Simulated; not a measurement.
System: BeCl2, charge 1, doublet. BeCl2+ (parent SMILES [Cl][Be][Cl], doublet).
B3LYP-D3(BJ)/def2-TZVP minimum from the program:
```
Be
Cl 1 1.8389
Cl 1 1.8389 2 180.00
```
Charge +1, spin multiplicity 2.

Total energies in def2-TZVPP, 15 correlated electrons, 11 frozen orbitals. Radicals and triplets start from unrestricted determinants; spin-orbit coupling is neglected. Correlated methods leave the cores frozen. No relativity. The UHF reference of BeCl2+ (parent SMILES [Cl][Be][Cl], doublet) is spin-contaminated (<S^2> up to 0.08 over the pure value in the sets run). The determinant of BeCl2+ (parent SMILES [Cl][Be][Cl], doublet) is a saddle point of the SCF energy; a lower one exists, which strains HF and MP2. The spin of BeCl2+ (parent SMILES [Cl][Be][Cl], doublet) was assumed. Of the determinants compared for it, the one used gives the lowest coupled-cluster energy, though not the lowest HF energy.

| method | program | energy (Eh) | minus CCSDT(Q) (mEh) |
|---|---|---|---|
| HF | unnamed code | -933.38200 | 450.66 |
| MP2 | unnamed code | -933.76975 | 62.92 |
| CCSD | unnamed code | -933.80921 | 23.45 |
| CCSD(T) | unnamed code | -933.82941 | 3.26 |
| CCSDT(Q) | unnamed code | -933.83266 | 0.00 |

Rough core times of the program's runs on a shared machine: CCSD(T) 3 min, CCSDT(Q) 90 min.
